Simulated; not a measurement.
Cost and result up the ladder for trans-Ni(CN)2(CO)2 (NiC₄N₂O₂) (9 atoms). The state is a singlet with charge 0. Geometry: B3LYP-D4/def2-SVP.

```xyz
9

C     0.243   -0.523    1.785
C    -1.234    1.237    0.530
C    -0.242    0.524   -1.785
C     1.233   -1.237   -0.531
N     0.393   -0.848    2.893
N    -0.392    0.849   -2.892
Ni    0.000    0.000    0.000
O    -1.996    2.001    0.858
O     1.994   -2.002   -0.858
```

The program on 4 threads of Intel Xeon 6975P-C on a shared host. Times are rough, and most runs start from the orbitals of an earlier one. No level here is sound enough to serve as a yardstick. Binding counts from free atoms at the same level (C triplet, N quartet, Ni triplet, O triplet; other spins of the atoms weren't run), without zero-point energy or a counterpoise term.

LC-ωPBE has ω = 0.4 bohr⁻¹. No other spin state of charge 0 was run.

Run but left out: BHLYP-D4/def2-TZVP (restricted singlet, unstable in another Hartree–Fock run and untested here); MP2/def2-TZVP, CCSD(T)/def2-SVP (restricted singlet, unstable towards broken spin symmetry).

```json
{"level": "PBE-D4/def2-SVP", "functions": "143", "wall time": "0.85 s", "binding energy per atom (eV)": "5.95", "remarks": "restricted SCF unstable in HF"}
{"level": "PBE0-D4/def2-SVP", "functions": "143", "wall time": "1.3 s", "binding energy per atom (eV)": "5.47", "remarks": "restricted SCF unstable in HF"}
{"level": "PBE-D4/def2-TZVP (with forces)", "functions": "293", "wall time": "2.2 s", "binding energy per atom (eV)": "5.80", "remarks": "restricted SCF unstable in HF"}
{"level": "LC-ωPBE/def2-TZVP", "functions": "293", "wall time": "2.6 s", "binding energy per atom (eV)": "5.39", "remarks": "restricted SCF unstable in HF"}
{"level": "r2SCAN-D4/def2-TZVP", "functions": "293", "wall time": "3.2 s", "binding energy per atom (eV)": "5.45", "remarks": "restricted SCF unstable in HF"}
{"level": "PBE0-D4/def2-TZVP", "functions": "293", "wall time": "3.5 s", "binding energy per atom (eV)": "5.37", "remarks": "restricted SCF unstable in HF"}
{"level": "ωB97X-V/def2-TZVP", "functions": "293", "wall time": "7 s", "binding energy per atom (eV)": "5.37", "remarks": "restricted SCF unstable in HF"}
```
